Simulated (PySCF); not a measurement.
```xyz
3
charge 0 multiplicity 1, angstrom
Ac    0.0940    0.0000   -0.0757
O    -1.4606    0.0000    1.0867
H     1.9363    0.0000    1.1825
```

Method: PBE0/[Ac Stuttgart RSC 1997 with ECP60, O def2-TZVP, H def2-TZVP], scalar-relativistic core potentials, density fitting, no spin–orbit coupling, PySCF.

This geometry of HAcO is a stationary point at this level.

Question: What is the point group?

Answer: Cs.

Question: Is it a minimum?

Answer: Yes: all harmonic wavenumbers are real.

Question: List the harmonic modes with their infrared intensities.

Answer: 
```
symmetry  ω (cm⁻¹)  IR (km/mol)     type
      a'       345          127     bend
      a'       774          251  stretch
      a'      1267          548  stretch
```

Question: Give the atomic charges and bond orders.

Answer: 
```
atom  Mulliken  Löwdin  polar tensor  Mayer order to Ac1
 Ac1      0.80    0.83          1.64                   –
  O2     -0.58   -0.61         -1.09                2.26
  H3     -0.22   -0.22         -0.55                0.95
```

This need not be the most stable arrangement of these atoms. No spin–orbit coupling is included, which matters more the heavier the element.

The PySCF run behind this (3 atoms in its input) needed 48 s of wall time on 4 threads (processor not recorded).
